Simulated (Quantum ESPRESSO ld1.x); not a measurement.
Values are calculated unless marked as measured or tabulated.
A nucleus of charge 92.75 with 91 electrons, configuration [Rn] 5f3 7s2.

Code: ld1.x of Quantum ESPRESSO 7.5. Model: Dirac Kohn-Sham, PBEsol, spin-unpolarised, spherical densities, point nucleus; open shells fill j = l - 1/2 first.

Energy parts (hartree):
| part | energy |
|---|---|
| total | -28671.21 |
| kinetic | 35348.29 |
| electron-nucleus | -74161.06 |
| Hartree | 10619.81 |
| exchange-correlation | -478.25 |

Orbitals (lengths in bohr, moments of r in powers of bohr; r(90%) holds 90 % of the orbital's charge):
orbital  occ.  eigenvalue (hartree)      <r>   <1/r>      <r^2>  r(90%)  small-component weight
1s1/2       2              -4341.44  0.01347   124.9  0.0002554  0.0250                1.30e-01
2s1/2       2              -813.829  0.05579   31.60   0.003760  0.0883                3.07e-02
2p1/2       2              -784.799  0.04515   31.47   0.002588  0.0765                3.08e-02
2p3/2       4              -638.316  0.05548   23.00   0.003753  0.0902                2.59e-02
3s1/2       2              -206.475   0.1453   11.48    0.02434   0.215                1.05e-02
3p1/2       2              -193.321   0.1365   11.37    0.02186   0.207                1.05e-02
3p3/2       4              -159.498   0.1551   9.124    0.02798   0.232                9.06e-03
3d3/2       4              -138.808   0.1337   9.029    0.02097   0.208                8.96e-03
3d5/2       6              -131.979   0.1391   8.581    0.02259   0.215                8.60e-03
4s1/2       2              -53.3573   0.3158   4.919     0.1127   0.452                3.84e-03
4p1/2       2              -47.4274   0.3140   4.803     0.1124   0.455                3.73e-03
4p3/2       4              -38.5686   0.3508   4.031     0.1398   0.507                3.18e-03
4d3/2       4              -29.1669   0.3472   3.853     0.1389   0.514                2.97e-03
4d5/2       6              -27.5427   0.3582   3.695     0.1476   0.530                2.84e-03
4f5/2       6              -15.1797   0.3466   3.432     0.1407   0.537                2.50e-03
4f7/2       8              -14.7534   0.3520   3.373     0.1449   0.545                2.44e-03
5s1/2       2              -12.4245   0.6566   2.188     0.4820   0.927                1.25e-03
5p1/2       2              -10.1092   0.6825   2.075     0.5231   0.971                1.15e-03
5p3/2       4              -7.98498   0.7616   1.789     0.6510    1.08                9.58e-04
5d3/2       4              -4.60288   0.8503   1.568     0.8210    1.24                7.65e-04
5d5/2       6              -4.28646   0.8781   1.509     0.8754    1.28                7.23e-04
6s1/2       2              -2.41219    1.431  0.9335      2.286    2.03                3.12e-04
6p1/2       2              -1.72599    1.588  0.8321      2.826    2.27                2.53e-04
6p3/2       4              -1.35765    1.806  0.7157      3.658    2.59                1.97e-04
5f5/2       3              -0.77064    1.322   1.000      2.114    2.10                3.43e-04
5f7/2       0              -0.73331    1.355  0.9766      2.222    2.16                3.29e-04
7s1/2       2              -0.57089    3.365  0.3765      12.58    4.76                5.97e-05

The highest occupied level is 7s1/2 at -15.535 eV. The configuration is held as typed, so some empty levels lie below it. Summed over all electrons, <r^2> = 74.42 bohr^2, which gives a Langevin (diamagnetic) susceptibility term of -58.9 x 10^-6 cm^3/mol. The density falls to 0.001 e/bohr^3 at r = 4.73 bohr.

Timing: the run behind this needed 1.3 s (wall time) on one thread (processor not recorded).
